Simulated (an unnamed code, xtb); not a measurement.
One start relaxed at several levels (xtb for GFN2-xTB, else the unnamed code in def2-TZVP; the unnamed code runs restricted): CH6Cl2Si2 (intended: SMILES [SiH3]C([SiH3])(Cl)Cl), every atom displaced at random, sigma 0.30 A.

```xyz
11

Si    -0.7613     1.1657    -0.8109
C      0.3615    -0.2451    -0.2413
Si     0.7221    -1.1192     1.0178
Cl     1.2234     0.1243    -1.3518
Cl    -0.2033    -1.7072    -1.6227
H     -2.2604     0.8113     0.0405
H     -0.8162     1.1917    -2.2172
H      0.7384     2.3501     0.0771
H      1.0053    -2.2633     1.1818
H     -1.1486    -0.7597     1.8770
H      1.1389     0.4513     2.0497
```
Charge 0, spin multiplicity 1.

Bonds are judged by distance (1.2 times the sum of covalent radii, 1.32 for bridging hydrogen, 1.5 where pieces are held stiffly; atoms across a flat four-ring of two O, N, S or halogen bridges, and doubly bridged s-block atoms, are not joined).

| level | first stationary point | lowering from it (kcal/mol) | final structure | point group | C–Cl bonds (Å) | C–Si bonds (Å) | Si–H bonds (Å) | lowest mode (cm⁻¹) | rough cost (core-s, shared machine) |
|---|---|---|---|---|---|---|---|---|---|
| GFN2-xTB | minimum | 0.0 | same bonds | C2v | 1.793 | 1.920 | 1.458 to 1.460 | 123 | - |
| PBE | minimum | 0.0 | same bonds | C2v | 1.813 | 1.910 | 1.490 to 1.494 | 129 | 500 |
| PBE0 | minimum | 0.0 | same bonds | C2v | 1.792 | 1.899 | 1.481 to 1.484 | 134 | 1000 |
